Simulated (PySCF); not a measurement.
C6H8BrF.
Z-matrix (Å and degrees, GFN2-xTB geometry), rows numbered from 1:
```
C 
C   1  1.3286
Br  2  1.9223  1  117.05
C   2  1.4611  1  125.87  3  -179.63
C   4  1.5040  2  115.61  1   -15.66
C   4  1.3348  2  122.21  1   162.67
C   6  1.4933  4  125.07  2  -177.59
F   7  1.3705  6  110.31  4   176.62
H   1  1.0757  2  121.62  3     0.03
H   1  1.0755  2  121.78  3   179.00
H   5  1.0896  4  110.29  2    75.72
H   5  1.0878  4  110.42  2   -43.98
H   5  1.0855  4  110.82  2  -164.31
H   6  1.0804  4  121.33  2     1.49
H   7  1.0985  6  111.95  4   -65.12
H   7  1.0975  6  111.94  4    58.26
```

A PySCF run (density fitting, gas phase, GFN2-xTB geometry) gave HOMO -6.69 eV, LUMO -1.36 eV, dipole 3.05 D.

Question: Which of these levels was it?
A. B3LYP/6-311G**
B. PBE0/pcSseg-1
C. PBE0/cc-pVDZ
D. LDA/6-311G**
E. CAM-B3LYP/def2-SVPD

Answer: A. It is B3LYP/6-311G**. All candidates on this geometry:

```csv
level and settings,kind,basis functions,SCF cycles,E (Eh),HOMO (eV),LUMO (eV),dipole (D)
LDA/6-311G**,LDA,218,15,-2901.1174,-6.04,-2.30,3.01
B3LYP/6-311G**,global hybrid,218,13,-2907.4863,-6.69,-1.36,3.05
PBE0/pcSseg-1,global hybrid,200,12,-2906.4144,-6.98,-1.26,3.17
PBE0/cc-pVDZ,global hybrid,165,12,-2906.7159,-6.82,-1.07,2.96
CAM-B3LYP/def2-SVPD,range-separated hybrid,248,12,-2906.8321,-8.24,-0.26,3.25
```

The nearest other candidate, by the summed differences of HOMO and LUMO, is PBE0/pcSseg-1: its HOMO differs by -0.29 eV and its LUMO by +0.10 eV. Cycle counts include a coarse-grid stage where the run had one. All basis functions are spherical, in the Pople sets too.

Wall-clock times with 16 atoms in the input: PBE0/cc-pVDZ NMR shielding, 17 s; LDA/6-311G** NMR shielding, 32 s; B3LYP/6-311G** indirect spin-spin coupling, 41 s; PBE0/pcSseg-1 NMR shielding, 45 s; TDDFT CAM-B3LYP/def2-SVPD, 80 s. They ran on one thread of AMD EPYC 9R14 (where recorded). This isn't a like-for-like benchmark. Some hosts were shared with other jobs, which can slow a run.
